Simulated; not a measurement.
Reaction (redistribution): `[CH3][Al]([CH3])[OH]` + `CBC[SiH2]C` → `C[SiH2][Al]([CH3])[OH]` + `CBCC`

Gas-phase electronic energies from the program, PBE0-D4/def2-TZVP geometries. CCSD(T)/CBS is the MP2 limit (def2-TZVPP, def2-QZVPP) plus CCSD(T) − MP2 in def2-TZVPP, frozen cores. DFT in def2-TZVPP. B3LYP here is the variant with VWN-RPA as its local correlation; programs differ in this. One conformer a species, not always the lowest.

`[CH3][Al]([CH3])[OH]`:

Z-matrix (Å, degrees):
```
C
Al 1 1.945
H 1 1.095 2 111.5
H 1 1.095 2 111.0 3 -118.4
H 1 1.092 2 111.9 3 121.2
C 2 1.954 1 124.1 3 52.1
O 2 1.705 1 115.8 3 -127.1
H 6 1.094 2 111.9 1 27.5
H 6 1.096 2 110.5 1 -91.2
H 6 1.094 2 112.7 1 149.3
H 7 0.955 2 123.0 1 -179.6
```

`CBC[SiH2]C`:

Cartesian coordinates in Å:
```
C 0.149 1.997 -1.730
B 0.945 1.294 -0.586
C 0.833 -0.213 -0.282
Si -0.556 -0.451 0.980
C -0.751 -2.260 1.412
H -0.373 2.889 -1.367
H -0.563 1.360 -2.260
H 0.874 2.377 -2.463
H 1.650 1.973 0.115
H 1.721 -0.643 0.194
H 0.538 -0.821 -1.144
H -0.257 0.331 2.212
H -1.832 0.072 0.415
H 0.170 -2.658 1.844
H -1.555 -2.399 2.139
H -0.992 -2.848 0.523
```

`C[SiH2][Al]([CH3])[OH]`:

```xyz
14

C     0.241    0.870   -2.168
Si   -0.651   -0.535   -1.281
Al   -0.282   -0.571    1.154
C     0.992    0.558    2.098
O    -1.184   -1.655    2.111
H    -0.098    1.840   -1.798
H     1.320    0.808   -2.005
H     0.057    0.833   -3.244
H    -0.208   -1.836   -1.876
H    -2.114   -0.446   -1.581
H     2.009    0.404    1.724
H     0.992    0.360    3.173
H     0.765    1.619    1.948
H    -1.839   -2.249    1.746
```

`CBCC`:

Cartesian coordinates in Å:
```
C 0.082 -0.841 1.533
B -0.051 -1.100 0.003
C -0.095 0.006 -1.098
C -0.026 1.466 -0.673
H 1.124 -1.085 1.793
H -0.522 -1.529 2.131
H -0.099 0.185 1.858
H -0.088 -2.243 -0.375
H -1.007 -0.184 -1.686
H 0.704 -0.230 -1.817
H -0.856 1.730 -0.013
H -0.062 2.145 -1.529
H 0.897 1.679 -0.127
```

```csv
level,ΔE (kcal/mol),difference from CCSD(T)/CBS
PBE-D4,13.8,-2.9
r2SCAN-D4,16.8,0.1
PBE0-D4,14.4,-2.3
B3LYP-D4,16.1,-0.6
ωB97X-V,15.5,-1.2
ωB97M-V,18.2,1.5
B2PLYP,16.7,0.0
PBE,13.4,-3.3
r2SCAN,16.7,0.0
PBE0,14.1,-2.6
B3LYP,15.5,-1.2
HF/def2-TZVPP,15.3,-1.4
MP2/def2-TZVPP,18.7,2.0
SCS-MP2/def2-TZVPP,17.4,0.7
CCSD/def2-TZVPP,16.0,-0.7
CCSD(T)/def2-TZVPP,16.2,-0.5
HF/def2-QZVPP,15.5,-1.2
MP2/def2-QZVPP,19.1,2.4
SCS-MP2/def2-QZVPP,17.7,1.0
HF/CBS(def2),15.5,-1.2
MP2/CBS(def2),19.2,2.5
CCSD/CBS(def2),16.5,-0.2
CCSD(T)/CBS,16.7,0
```

Largest T1 diagnostic among the species: 0.012.

In def2-TZVPP, CCSD(T) changes the Hartree–Fock value by +0.9 kcal/mol (the triples alone add +0.2 kcal/mol) and MP2 changes it by +3.4 kcal/mol.

CCSD(T)/CBS has its own doubt, a few kJ/mol and more with outer-core shells, so smaller differences from it don't rank the levels.

Wall-clock times of runs on species here (11 to 16 atoms): PBE-D4/def2-TZVPP single point (4 runs), 2.6 to 5.5 s each; r2SCAN-D4/def2-TZVPP single point (4 runs), 4.2 to 11 s each; wB97X-V/def2-TZVPP single point (4 runs), 7 to 18 s each; wB97M-V/def2-TZVPP single point (4 runs), 11 to 25 s each; PBE0-D4/def2-TZVP relaxation (4 runs), 23 s to 1.9 min each; CCSD(T)/def2-TZVPP single point (4 runs), 3.5 to 11 min each. They ran on 2 to 4 threads of AMD EPYC 7R13 or Intel Xeon Platinum 8259CL (where recorded). Some hosts were shared, and the program was a development build.
